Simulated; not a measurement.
Ho III, 65 electrons, occupied as [Xe] 4f9 6s2 (not the ground configuration).

Calculated with a radial shooting solver on a logarithmic mesh with Libxc functionals: non-relativistic Kohn-Sham, B86b exchange with PBE correlation, spin-unpolarised, spherical densities, point nucleus; relativity is left out, which matters for an element this heavy.

Energy parts (hartree):
| part | energy |
|---|---|
| total | -12067.8585 |
| kinetic | 12064.4506 |
| electron-nucleus | -28605.4741 |
| Hartree | 4731.5602 |
| exchange-correlation | -258.3952 |

Orbitals (lengths in bohr, moments of r in powers of bohr; <r^-3> diverges for s and p1/2; r(max) is where P^2 peaks):
orbital,occ.,eigenvalue (hartree),<r^-3>,r(max),<1/r>
1s,2,-1905.149,-,0.01501,66.46
2s,2,-307.3706,-,0.08207,15.49
2p,6,-293.2010,10350,0.06383,15.52
3s,2,-69.31428,-,0.2275,5.882
3p,6,-62.92827,2143,0.2151,5.825
3d,10,-51.02971,370.3,0.1711,5.731
4s,2,-14.42800,-,0.5164,2.521
4p,6,-11.87512,478.6,0.5200,2.428
4d,10,-7.29180,70.41,0.5228,2.226
4f,9,-1.57020,11.73,0.5051,1.763
5s,2,-2.59593,-,1.192,0.9973
5p,6,-1.87251,70.08,1.288,0.8947
5d,0,-0.81087,5.834,1.630,0.6455
6s,2,-0.65709,-,2.931,0.3957
6p,0,-0.49470,10.30,3.370,0.3414

The highest occupied level is 6s at -17.880 eV. The configuration is held as typed, so some empty levels lie below it. The density falls to 0.001 e/bohr^3 at r = 4.57 bohr.

The run behind this took 0.18 s of wall time on one thread of Arm Neoverse N1. The host was shared, so the time is rough.
